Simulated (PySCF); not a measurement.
Isomers of C6H9FO2Si.

All values: PBE0/pcSseg-1 (PySCF) at GFN2-xTB geometries, gas phase, one conformer each.

(1) Rank by the highest IAO charge on any atom, lowest value first.
A. `[CH3:1][CH2:2][Si@H:3]([F:4])[C:5]1=[CH:6][CH2:7][O:8][C:9]1=[O:10]` with C1–C2–Si3–F4 -61°, C2–Si3–C5–C6 119°
B. `[CH3:1][CH2:2][C@@H:3]1[CH:4]=[C:5]([SiH2:6][F:7])[C:8](=[O:9])[O:10]1` with C1–C2–C3–C4 54°, C4–C5–Si6–F7 -1°
C. `[CH2:1]=[CH:2][CH2:3][C:4]1=[C:5]([O:6][SiH2:7][OH:8])[C@H:9]1[F:10]` with C1–C2–C3–C4 -114°, C2–C3–C4–C5 -123°, C4–C5–O6–Si7 172°, C5–O6–Si7–O8 176°, O6–Si7–O8–H 35°

(2) Rank by HOMO–LUMO gap, highest first.
A. `[CH2:1]=[CH:2][CH2:3][C:4]1=[C:5]([O:6][SiH2:7][OH:8])[C@H:9]1[F:10]` with C1–C2–C3–C4 -114°, C2–C3–C4–C5 -123°, C4–C5–O6–Si7 172°, C5–O6–Si7–O8 176°, O6–Si7–O8–H 35°
B. `[CH3:1][O:2][Si@@H:3]1[CH2:4][C:5]([C:6]([CH3:7])=[O:8])=[C:9]1[F:10]` with C1–O2–Si3–C4 175°, C4–C5–C6–C7 -175°
C. `[CH3:1][CH2:2][Si@H:3]([F:4])[C:5]1=[CH:6][CH2:7][O:8][C:9]1=[O:10]` with C1–C2–Si3–F4 -61°, C2–Si3–C5–C6 119°

(3) Rank by dipole moment, highest first.
A. `[CH3:1][CH2:2][C@@H:3]1[CH:4]=[C:5]([SiH2:6][F:7])[C:8](=[O:9])[O:10]1` with C1–C2–C3–C4 54°, C4–C5–Si6–F7 -1°
B. `[CH3:1][CH2:2][Si@H:3]([F:4])[C:5]1=[CH:6][CH2:7][O:8][C:9]1=[O:10]` with C1–C2–Si3–F4 -61°, C2–Si3–C5–C6 119°
C. `[CH2:1]=[CH:2][CH2:3][C:4]1=[C:5]([O:6][SiH2:7][OH:8])[C@H:9]1[F:10]` with C1–C2–C3–C4 -114°, C2–C3–C4–C5 -123°, C4–C5–O6–Si7 172°, C5–O6–Si7–O8 176°, O6–Si7–O8–H 35°
D. `[CH3:1][O:2][Si@@H:3]1[CH2:4][C:5]([C:6]([CH3:7])=[O:8])=[C:9]1[F:10]` with C1–O2–Si3–C4 175°, C4–C5–C6–C7 -175°

## Answers

(1) B (+1.114 e), A (+1.225 e), C (+1.243 e).

(2) A (7.29 eV), C (6.51 eV), B (5.55 eV).

(3) D (4.28 D), A (3.80 D), B (3.26 D), C (1.99 D).

All values together:

| SMILES | μ (D) | HOMO (eV) | LUMO (eV) | lowest IAO charge (e) | highest IAO charge (e) | lowest Hirshfeld charge (e) | highest Hirshfeld charge (e) |
| --- | --- | --- | --- | --- | --- | --- | --- |
| C=CCC1=C(O[SiH2]O)[C@H]1F | 1.99 | -7.21 | 0.08 | -0.791 (O) | +1.243 (Si) | -0.306 (O) | +0.478 (Si) |
| CO[Si@@H]1CC(C(C)=O)=C1F | 4.28 | -7.24 | -1.69 | -0.621 (O) | +1.121 (Si) | -0.235 (O) | +0.428 (Si) |
| CC[Si@H](F)C1=CCOC1=O | 3.26 | -8.13 | -1.63 | -0.560 (C) | +1.225 (Si) | -0.268 (O) | +0.448 (Si) |
| CC[C@@H]1C=C([SiH2]F)C(=O)O1 | 3.80 | -8.16 | -1.71 | -0.547 (F) | +1.114 (Si) | -0.272 (O) | +0.440 (Si) |

Conformers: `[CH2:1]=[CH:2][CH2:3][C:4]1=[C:5]([O:6][SiH2:7][OH:8])[C@H:9]1[F:10]` with C1–C2–C3–C4 -114°, C2–C3–C4–C5 -123°, C4–C5–O6–Si7 172°, C5–O6–Si7–O8 176°, O6–Si7–O8–H 35°; `[CH3:1][O:2][Si@@H:3]1[CH2:4][C:5]([C:6]([CH3:7])=[O:8])=[C:9]1[F:10]` with C1–O2–Si3–C4 175°, C4–C5–C6–C7 -175°; `[CH3:1][CH2:2][Si@H:3]([F:4])[C:5]1=[CH:6][CH2:7][O:8][C:9]1=[O:10]` with C1–C2–Si3–F4 -61°, C2–Si3–C5–C6 119°; `[CH3:1][CH2:2][C@@H:3]1[CH:4]=[C:5]([SiH2:6][F:7])[C:8](=[O:9])[O:10]1` with C1–C2–C3–C4 54°, C4–C5–Si6–F7 -1°.

Time and hardware: 4 timed runs behind this (PBE0/pcSseg-1 NMR shielding; inputs of 19 atoms) took 38 s to 1.7 min of wall time each, on one thread of various Arm Neoverse and Intel Xeon processors. The hosts were shared with other jobs, which can slow a run.
